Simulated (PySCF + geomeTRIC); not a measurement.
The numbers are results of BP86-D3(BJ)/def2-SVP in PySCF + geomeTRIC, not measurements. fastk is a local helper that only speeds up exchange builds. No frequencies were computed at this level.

```python
import json, numpy as np
from pyscf import gto, dft
from fastk import lowrank_exchange
atoms = """
Ti     0.103539    -0.036638    -0.060416
N      1.630007    -0.232105     0.989789
C      2.579238     0.848191     0.860949
C      1.618994    -0.759310     2.331205
H      2.403385     1.648321     1.608570
H      3.613684     0.490525     1.016503
H      2.508501     1.280964    -0.145853
H      2.594003    -1.210237     2.589932
H      1.418892     0.030213     3.084112
H      0.845992    -1.529340     2.419085
N     -0.698856     1.629913     0.159052
C     -0.381254     2.787541    -0.638550
C     -0.940034     1.993700     1.535353
H     -1.234151     3.488697    -0.680397
H      0.479578     3.351119    -0.224546
H     -0.136577     2.476901    -1.659176
H     -0.094735     2.566161     1.968685
H     -1.836849     2.633731     1.627463
H     -1.097747     1.085894     2.132905
N      0.606238    -0.201767    -1.846524
C      1.729422    -0.982628    -2.299728
C     -0.501931    -0.297282    -2.766906
H      1.452829    -2.042544    -2.474002
H      2.126012    -0.593155    -3.254673
H      2.528537    -0.949072    -1.552553
H     -0.245932     0.146352    -3.746749
H     -0.792626    -1.349951    -2.960611
H     -1.367219     0.240486    -2.357095
N     -1.121892    -1.340358     0.455650
C     -0.723509    -2.688884     0.128625
C     -2.552037    -1.183473     0.371908
H     -1.113771    -3.411147     0.869184
H     -1.109063    -3.008337    -0.860991
H      0.372660    -2.756205     0.121546
H     -2.942543    -1.477795    -0.623531
H     -3.066560    -1.815107     1.118297
H     -2.820463    -0.138558     0.556998
"""
def scf(charge, spin, dm0=None):
    mol = gto.M(atom=atoms, basis='def2-svp', ecp={}, charge=charge, spin=spin, verbose=3, max_memory=7560)
    mf = dft.KS(mol, xc='bp86').density_fit(auxbasis="def2-universal-jkfit")
    mf.disp = 'd3bj'
    mf.grids.level = 3
    mf.conv_tol = 1e-8
    mf.max_cycle = 120
    mf.level_shift = 0.25
    mf.kernel(dm0)
    if not mf.converged:
        mf = mf.newton().run(mf.mo_coeff, mf.mo_occ).undo_soscf()
    return mf
mf = scf(0, 0)
from pyscf.geomopt.geometric_solver import kernel as optimize
path = []
done, mol = optimize(mf, maxsteps=120, assert_convergence=False, callback=lambda env: path.append((env["energy"], bool(env["g_scanner"].converged))))
res = dict(converged=bool(done and path[-1][1]), energy=path[-1][0], path=[e for e, c in path], xyz=mol.atom_coords(unit="Angstrom").tolist(), nao=mol.nao)
json.dump(res, open("result.json", "w"))
```

Output:

```
converged SCF energy = -1387.51908504983
Geometry optimization cycle 1
converged SCF energy = -1387.5190850381
cycle 1: E = -1387.51908504  dE = -1387.52  norm(grad) = 0.0615991
Geometry optimization cycle 2
converged SCF energy = -1387.53133487835
cycle 2: E = -1387.53133488  dE = -0.0122498  norm(grad) = 0.0224691
Geometry optimization cycle 3
converged SCF energy = -1387.53254308053
cycle 3: E = -1387.53254308  dE = -0.0012082  norm(grad) = 0.0180876
Geometry optimization cycle 4
converged SCF energy = -1387.53566813954
cycle 4: E = -1387.53566814  dE = -0.00312506  norm(grad) = 0.0147178
Geometry optimization cycle 5
converged SCF energy = -1387.5366500205
cycle 5: E = -1387.53665002  dE = -0.000981881  norm(grad) = 0.0113507
Geometry optimization cycle 6
converged SCF energy = -1387.53743758577
cycle 6: E = -1387.53743759  dE = -0.000787565  norm(grad) = 0.00606291
Geometry optimization cycle 7
converged SCF energy = -1387.53797920412
cycle 7: E = -1387.5379792  dE = -0.000541618  norm(grad) = 0.00661146
Geometry optimization cycle 8
converged SCF energy = -1387.53872946096
cycle 8: E = -1387.53872946  dE = -0.000750257  norm(grad) = 0.0101995
Geometry optimization cycle 9
converged SCF energy = -1387.53957929468
cycle 9: E = -1387.53957929  dE = -0.000849834  norm(grad) = 0.0122521
Geometry optimization cycle 10
converged SCF energy = -1387.54038975463
cycle 10: E = -1387.54038975  dE = -0.00081046  norm(grad) = 0.0109061
Geometry optimization cycle 11
converged SCF energy = -1387.54093237952
cycle 11: E = -1387.54093238  dE = -0.000542625  norm(grad) = 0.00719722
Geometry optimization cycle 12
converged SCF energy = -1387.54131240132
cycle 12: E = -1387.5413124  dE = -0.000380022  norm(grad) = 0.00418932
Geometry optimization cycle 13
converged SCF energy = -1387.5416202994
cycle 13: E = -1387.5416203  dE = -0.000307898  norm(grad) = 0.00481572
Geometry optimization cycle 14
converged SCF energy = -1387.54190528817
cycle 14: E = -1387.54190529  dE = -0.000284989  norm(grad) = 0.00635103
Geometry optimization cycle 15
converged SCF energy = -1387.54220532024
cycle 15: E = -1387.54220532  dE = -0.000300032  norm(grad) = 0.00641788
Geometry optimization cycle 16
converged SCF energy = -1387.54243865086
cycle 16: E = -1387.54243865  dE = -0.000233331  norm(grad) = 0.004633
Geometry optimization cycle 17
converged SCF energy = -1387.54258564065
cycle 17: E = -1387.54258564  dE = -0.00014699  norm(grad) = 0.00310874
Geometry optimization cycle 18
converged SCF energy = -1387.5427279272
cycle 18: E = -1387.54272793  dE = -0.000142287  norm(grad) = 0.00421856
Geometry optimization cycle 19
converged SCF energy = -1387.54287785895
cycle 19: E = -1387.54287786  dE = -0.000149932  norm(grad) = 0.00671084
Geometry optimization cycle 20
converged SCF energy = -1387.54298189511
cycle 20: E = -1387.5429819  dE = -0.000104036  norm(grad) = 0.0056175
Geometry optimization cycle 21
converged SCF energy = -1387.54304507227
cycle 21: E = -1387.54304507  dE = -6.31772e-05  norm(grad) = 0.00326491
Geometry optimization cycle 22
converged SCF energy = -1387.54306566825
cycle 22: E = -1387.54306567  dE = -2.0596e-05  norm(grad) = 0.000949974
Geometry optimization cycle 23
converged SCF energy = -1387.54307242218
cycle 23: E = -1387.54307242  dE = -6.75393e-06  norm(grad) = 0.000870939
Geometry optimization cycle 24
converged SCF energy = -1387.5430773657
cycle 24: E = -1387.54307737  dE = -4.94352e-06  norm(grad) = 0.00111999
Geometry optimization cycle 25
converged SCF energy = -1387.54308111282
cycle 25: E = -1387.54308111  dE = -3.74712e-06  norm(grad) = 0.000797488
Geometry optimization cycle 26
converged SCF energy = -1387.54308287765
cycle 26: E = -1387.54308288  dE = -1.76484e-06  norm(grad) = 0.000378873
Geometry optimization cycle 27
converged SCF energy = -1387.54308341326
cycle 27: E = -1387.54308341  dE = -5.35602e-07  norm(grad) = 0.00030635
Geometry optimization cycle 28
converged SCF energy = -1387.54308370749
cycle 28: E = -1387.54308371  dE = -2.94231e-07  norm(grad) = 0.000445357
Geometry optimization cycle 29
converged SCF energy = -1387.54308341969
cycle 29: E = -1387.54308342  dE = 2.87791e-07  norm(grad) = 0.000536303
Geometry optimization cycle 30
converged SCF energy = -1387.54308357317
cycle 30: E = -1387.54308357  dE = -1.53478e-07  norm(grad) = 0.000367907
<class 'geometric.internal.Distance'> : 40
<class 'geometric.internal.Angle'> : 88
<class 'geometric.internal.OutOfPlane'> : 16
<class 'geometric.internal.Dihedral'> : 212
<class 'geometric.internal.TranslationX'> : 1
<class 'geometric.internal.TranslationY'> : 1
<class 'geometric.internal.TranslationZ'> : 1
<class 'geometric.internal.RotationA'> : 1
<class 'geometric.internal.RotationB'> : 1
<class 'geometric.internal.RotationC'> : 1
Step    0 : Gradient = 1.013e-02/2.261e-02 (rms/max) Energy = -1387.5190850381
Step    1 : Displace = 8.217e-02/1.159e-01 (rms/max) Trust = 1.000e-01 (=) Grad = 3.694e-03/9.334e-03 (rms/max) E (change) = -1387.5313348784 (-1.225e-02) Quality = 0.950
Step    2 : Displace = 2.215e-02/3.867e-02 (rms/max) Trust = 1.414e-01 (+) Grad = 2.974e-03/7.746e-03 (rms/max) E (change) = -1387.5325430805 (-1.208e-03) Quality = 1.745
Step    3 : Displace = 9.732e-02/1.780e-01 (rms/max) Trust = 2.000e-01 (+) Grad = 2.420e-03/4.804e-03 (rms/max) E (change) = -1387.5356681395 (-3.125e-03) Quality = 1.243
Step    4 : Displace = 5.053e-02/9.243e-02 (rms/max) Trust = 2.828e-01 (+) Grad = 1.866e-03/3.678e-03 (rms/max) E (change) = -1387.5366500205 (-9.819e-04) Quality = 1.463
Step    5 : Displace = 5.244e-02/9.330e-02 (rms/max) Trust = 3.000e-01 (+) Grad = 9.967e-04/1.999e-03 (rms/max) E (change) = -1387.5374375858 (-7.876e-04) Quality = 1.358
Step    6 : Displace = 3.989e-02/6.622e-02 (rms/max) Trust = 3.000e-01 (=) Grad = 1.087e-03/2.097e-03 (rms/max) E (change) = -1387.5379792041 (-5.416e-04) Quality = 1.513
Step    7 : Displace = 5.754e-02/9.550e-02 (rms/max) Trust = 3.000e-01 (=) Grad = 1.677e-03/3.060e-03 (rms/max) E (change) = -1387.5387294610 (-7.503e-04) Quality = 1.483
Step    8 : Displace = 7.009e-02/1.131e-01 (rms/max) Trust = 3.000e-01 (=) Grad = 2.014e-03/4.359e-03 (rms/max) E (change) = -1387.5395792947 (-8.498e-04) Quality = 1.473
Step    9 : Displace = 7.514e-02/1.244e-01 (rms/max) Trust = 3.000e-01 (=) Grad = 1.793e-03/4.653e-03 (rms/max) E (change) = -1387.5403897546 (-8.105e-04) Quality = 1.401
Step   10 : Displace = 5.041e-02/8.714e-02 (rms/max) Trust = 3.000e-01 (=) Grad = 1.183e-03/3.065e-03 (rms/max) E (change) = -1387.5409323795 (-5.426e-04) Quality = 1.412
Step   11 : Displace = 2.920e-02/4.980e-02 (rms/max) Trust = 3.000e-01 (=) Grad = 6.887e-04/1.383e-03 (rms/max) E (change) = -1387.5413124013 (-3.800e-04) Quality = 1.472
Step   12 : Displace = 2.925e-02/5.484e-02 (rms/max) Trust = 3.000e-01 (=) Grad = 7.917e-04/1.735e-03 (rms/max) E (change) = -1387.5416202994 (-3.079e-04) Quality = 1.520
Step   13 : Displace = 3.751e-02/7.472e-02 (rms/max) Trust = 3.000e-01 (=) Grad = 1.044e-03/2.806e-03 (rms/max) E (change) = -1387.5419052882 (-2.850e-04) Quality = 1.583
Step   14 : Displace = 5.391e-02/1.013e-01 (rms/max) Trust = 3.000e-01 (=) Grad = 1.055e-03/2.758e-03 (rms/max) E (change) = -1387.5422053202 (-3.000e-04) Quality = 1.508
Step   15 : Displace = 6.126e-02/9.928e-02 (rms/max) Trust = 3.000e-01 (=) Grad = 7.617e-04/1.712e-03 (rms/max) E (change) = -1387.5424386509 (-2.333e-04) Quality = 1.318
Step   16 : Displace = 4.300e-02/6.472e-02 (rms/max) Trust = 3.000e-01 (=) Grad = 5.111e-04/1.069e-03 (rms/max) E (change) = -1387.5425856407 (-1.470e-04) Quality = 1.261
Step   17 : Displace = 3.064e-02/4.925e-02 (rms/max) Trust = 3.000e-01 (=) Grad = 6.935e-04/1.782e-03 (rms/max) E (change) = -1387.5427279272 (-1.423e-04) Quality = 1.349
Step   18 : Displace = 2.607e-02/4.529e-02 (rms/max) Trust = 3.000e-01 (=) Grad = 1.103e-03/2.793e-03 (rms/max) E (change) = -1387.5428778590 (-1.499e-04) Quality = 1.325
Step   19 : Displace = 2.152e-02/3.803e-02 (rms/max) Trust = 3.000e-01 (=) Grad = 9.235e-04/1.820e-03 (rms/max) E (change) = -1387.5429818951 (-1.040e-04) Quality = 1.230
Step   20 : Displace = 1.585e-02/3.075e-02 (rms/max) Trust = 3.000e-01 (=) Grad = 5.367e-04/1.050e-03 (rms/max) E (change) = -1387.5430450723 (-6.318e-05) Quality = 1.216
Step   21 : Displace = 9.360e-03/1.757e-02 (rms/max) Trust = 3.000e-01 (=) Grad = 1.562e-04/5.370e-04 (rms/max) E (change) = -1387.5430656682 (-2.060e-05) Quality = 1.167
Step   22 : Displace = 7.209e-03/1.311e-02 (rms/max) Trust = 3.000e-01 (=) Grad = 1.432e-04/4.506e-04 (rms/max) E (change) = -1387.5430724222 (-6.754e-06) Quality = 1.175
Step   23 : Displace = 6.406e-03/1.066e-02 (rms/max) Trust = 3.000e-01 (=) Grad = 1.841e-04/3.956e-04 (rms/max) E (change) = -1387.5430773657 (-4.944e-06) Quality = 1.207
Step   24 : Displace = 5.313e-03/9.969e-03 (rms/max) Trust = 3.000e-01 (=) Grad = 1.311e-04/3.125e-04 (rms/max) E (change) = -1387.5430811128 (-3.747e-06) Quality = 1.335
Step   25 : Displace = 2.432e-03/4.938e-03 (rms/max) Trust = 3.000e-01 (=) Grad = 6.229e-05/1.637e-04 (rms/max) E (change) = -1387.5430828777 (-1.765e-06) Quality = 1.549
Step   26 : Displace = 1.228e-03/2.555e-03 (rms/max) Trust = 3.000e-01 (=) Grad = 5.036e-05/1.336e-04 (rms/max) E (change) = -1387.5430834133 (-5.356e-07) Quality = 0.936
Step   27 : Displace = 1.088e-03/2.075e-03 (rms/max) Trust = 3.000e-01 (=) Grad = 7.322e-05/1.869e-04 (rms/max) E (change) = -1387.5430837075 (-2.942e-07) Quality = 0.483
Step   28 : Displace = 1.327e-03/2.463e-03 (rms/max) Trust = 3.000e-01 (=) Grad = 8.817e-05/1.808e-04 (rms/max) E (change) = -1387.5430834197 (+2.878e-07) Quality = -0.354
Step   29 : Displace = 7.164e-04/1.256e-03 (rms/max) Trust = 6.634e-04 (-) Grad = 6.048e-05/1.228e-04 (rms/max) E (change) = -1387.5430835732 (-1.535e-07) Quality = 0.243
Converged! =D
```

Cost: about 120 core-minutes (a rough figure).
